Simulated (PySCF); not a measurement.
The aim was a calculation of BF, charge -1, doublet, geometry from GFN2-xTB (the spin is typed, not shown lowest) with CCSD/aug-cc-pVDZ (PySCF).

The PySCF input:
```python
from pyscf import gto, scf, cc

mol = gto.M(
    atom='''
B    -0.00000000   -0.00000000   -1.05967647
F     0.00000000    0.00000000
''',
    basis='aug-cc-pvdz',
    charge=-1,
    spin=1,
    verbose=4,
)

mf = scf.UHF(mol)
mf.kernel()

mycc = cc.CCSD(mf)
mycc.kernel()
print('E(CCSD) = %.10f' % mycc.e_tot)
```

Output, abridged:

```
Traceback (most recent call last):
  File "input.py", line 3, in <module>
  File "site-packages/pyscf/gto/mole.py", line 119, in M
  File "site-packages/pyscf/gto/mole.py", line 2558, in build
  File "site-packages/pyscf/gto/mole.py", line 394, in format_atom
  File "site-packages/pyscf/gto/mole.py", line 394, in <listcomp>
  File "site-packages/pyscf/gto/mole.py", line 372, in str2atm
ValueError: Coordinates error in F     0.00000000    0.00000000
```

Question: Why isn't this the intended calculation, and what should change?

Answer: The z coordinate of atom 2 was lost. The program stops before any SCF cycle: `ValueError: Coordinates error in F     0.00000000    0.00000000`. Mend: give three coordinates.
```diff
-F     0.00000000    0.00000000
+F     0.00000000    0.00000000    0.58870915
 ''',
```
The mended run converges to -124.35135 Eh.
